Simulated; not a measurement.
Results of a calculation; reference values are marked as such.
All-electron atom: Pa41+ in [Kr] 4d10 4f4.

Code: a radial shooting solver on a logarithmic mesh with Libxc functionals. Model: Dirac Kohn-Sham, relativistic LDA (MacDonald-Vosko exchange, VWN5 correlation), spin-unpolarised, spherical densities, finite nucleus; open shells fill j = l - 1/2 first; Fermi nuclear charge, rms radius 5.6995 fm.

Energy parts (eV):
part                       energy
total                  -713149.76
kinetic                 868347.23
electron-nucleus      -1748677.54
Hartree                 175899.35
exchange-correlation     -8718.79

Orbitals (lengths in bohr, moments of r in powers of bohr; <r^-3> diverges for s and p1/2):
orbital  occ.  eigenvalue (eV)  <r^-3>  small-component weight
1s1/2       2        -113443.5       -                1.23e-01
2s1/2       2        -22491.59       -                2.90e-02
2p1/2       2        -21769.75       -                2.91e-02
2p3/2       4        -18200.29   33600                2.48e-02
3s1/2       2        -6899.073       -                1.00e-02
3p1/2       2        -6568.696       -                9.99e-03
3p3/2       4        -5738.991    8408                8.73e-03
3d3/2       4        -5209.553    1496                8.60e-03
3d5/2       6        -5038.801    1161                8.29e-03
4s1/2       2        -2845.866       -                4.02e-03
4p1/2       2        -2696.994       -                3.94e-03
4p3/2       4        -2451.064    2559                3.50e-03
4d3/2       4        -2214.063   443.6                3.34e-03
4d5/2       6        -2165.155   338.6                3.23e-03
4f5/2       4        -1869.448   89.96                2.94e-03
4f7/2       0        -1855.091   84.88                2.90e-03

The highest occupied level is 4f5/2 at -1869.4 eV. For comparison, the ionisation energy in NIST's Atomic Spectra Database is 1910 eV (theoretical). In exact Kohn-Sham theory the highest level is minus the ionisation energy, but local and semilocal functionals leave it too shallow, through self-interaction and a potential that decays too fast; potentials with the right tail come closer. Summed over all electrons, <r^2> = 3.131 bohr^2, which gives a Langevin (diamagnetic) susceptibility term of -2.48 x 10^-6 cm^3/mol.

Beside tabulated values, note that spin-unpolarised runs miss the spin-polarisation part of the exchange energy of open shells.

Run time: the calculation behind this needed 0.1 s on one thread (processor not recorded).
